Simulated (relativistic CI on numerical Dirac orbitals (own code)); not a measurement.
## Charge states of plutonium

Method of calculation: Dirac-Coulomb-Breit CI, KLI orbitals optimised for each configuration, model QED (radiative potential, 1s self-energy scaled to tabulated hydrogen-like ionisation energies), valence Slater integrals scaled by 0.9 (own radial code, finite nucleus).

Each species is treated in one configuration, given outside its closed core. Radial values are for the open shell of highest l, unscaled and averaged over j; ζ includes the Breit term. Labels give the leading LS character, summed over repeated terms.

```tsv
Ion	Configuration	Its lowest level	LS weight (%)	Next level	E (cm⁻¹)	⟨r⟩ (bohr)	⟨r²⟩ (bohr²)	ζ (cm⁻¹)
Pu	5f6 7s2	7F_0	59	7F_1	1633.4	1.464	2.852	2095
Pu⁺	5f6 7s	8F_1/2	65	8F_3/2	1414.4	1.43	2.617	2055
Pu²⁺	5f6	7F_0	63	7F_1	1473.2	1.394	2.418	2031
Pu³⁺	5f5	6H°_5/2	77	6H°_7/2	2844.1	1.304	2.057	2230
Pu⁴⁺	5f4	5I_4	84	5I_5	4460.2	1.239	1.826	2434
Pu⁵⁺	5f3	4I°_9/2	84	4I°_11/2	6778	1.187	1.658	2642
Pu⁶⁺	4f14 5d10 5f3 6s2 6p5	5H_3	88	5H_4	2854	1.161	1.575	2668
Pu⁷⁺	4f14 5d10 5f3 6s2 6p4	6H°_5/2	57	J = 7/2 (mixed)	2551.6	1.138	1.505	2695
```

With one configuration, terms of near-neutral atoms and ions can be 10 to 25 % off, and close levels can change places.

At low charge ζ of a weakly bound d or f electron comes out too small.

Time and hardware: 8 timed runs behind this took 0.11 to 0.39 s of wall time each (median 0.16 s), on one thread (processor not recorded).
